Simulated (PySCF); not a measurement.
Isomers of C2H7ClSi2, one GFN2-xTB conformer each. Single-point energies are computed at PBE0/pcSseg-1 (PySCF, gas phase, no added dispersion term), electronic only.

Question: Rank them by PBE0/pcSseg-1 energy, lowest first (kcal/mol).
A. `[CH2:1]=[CH:2][Si@H:3]([SiH3:4])[Cl:5]` with C1–C2–Si3–Si4 110°
B. `[SiH3]/C(=C\[SiH3])Cl`

Answer: A (0.0), B (36.3).

As drawn, the lower has an Si–Si bond, which the higher lacks. GFN2-xTB itself gives, in the same order: 0.0, 15.1. Both levels put the same isomer lowest.

Question: Which frontier levels, dipoles and rotational constants go with these structures?

Answer: 
| SMILES | HOMO (eV, PBE0/pcSseg-1) | LUMO (eV) | dipole (D) | A, B, C (MHz) |
| --- | --- | --- | --- | --- |
| C=C[Si@H]([SiH3])Cl | -7.95 | -0.76 | 1.63 | 2612, 1759, 1191 |
| [SiH3]/C=C(\[SiH3])Cl | -7.69 | -1.23 | 1.28 | 3311, 1404, 1009 |

Of two timed runs behind this (PBE0/pcSseg-1 NMR shielding; inputs of 12 atoms), the shorter needed 24 s of wall time and the longer 62 s, on one thread of Arm Neoverse N1 (where recorded). Some hosts were shared with other jobs.
